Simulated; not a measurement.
Species: Fm LXXXIV. Configuration: [Ne] 3s2 3p5.

Calculated with a radial shooting solver on a logarithmic mesh with Libxc functionals: Dirac Kohn-Sham, exchange-only PBE, spin-unpolarised, spherical densities, finite nucleus; open shells fill j = l - 1/2 first; Fermi nuclear charge, rms radius 5.89 fm (estimated from 0.836 A^(1/3) + 0.57 fm).

Energy parts (Ry):
| part | energy |
|---|---|
| total | -51350.8759 |
| kinetic | 70444.3230 |
| electron-nucleus | -125479.4011 |
| Hartree | 4219.7384 |
| exchange | -535.5363 |

Orbitals (lengths in bohr, moments of r in powers of bohr; r(90%) holds 90 % of the orbital's charge):
| orbital | occ. | eigenvalue (Ry) | <r> | r(90%) |
|---|---|---|---|---|
| 1s1/2 | 2 | -11030.26 | 0.01200 | 0.0225 |
| 2s1/2 | 2 | -2580.925 | 0.04910 | 0.0782 |
| 2p1/2 | 2 | -2523.857 | 0.03918 | 0.0671 |
| 2p3/2 | 4 | -2087.087 | 0.05028 | 0.0816 |
| 3s1/2 | 2 | -1018.801 | 0.1224 | 0.180 |
| 3p1/2 | 2 | -997.1260 | 0.1135 | 0.172 |
| 3p3/2 | 3 | -879.2077 | 0.1305 | 0.194 |

The highest occupied level is 3p3/2 at -11962.2 eV. The electron density at the nucleus is 1.209e+07 e/bohr^3. The density falls to 0.001 e/bohr^3 at r = 0.42 bohr. Summed over all electrons, <r^2> = 0.1467 bohr^2, which gives a Langevin (diamagnetic) susceptibility term of -0.116 x 10^-6 cm^3/mol. For comparison, the ionisation energy in NIST's Atomic Spectra Database is 12020 eV (theoretical). In exact Kohn-Sham theory the highest level is minus the ionisation energy, but local and semilocal functionals leave it too shallow, through self-interaction and a potential that decays too fast; potentials with the right tail come closer.

Beside tabulated values, note that spin-unpolarised runs miss the spin-polarisation part of the exchange energy of open shells.

Cost: the calculation behind this took 0.05 s on one thread (processor not recorded).
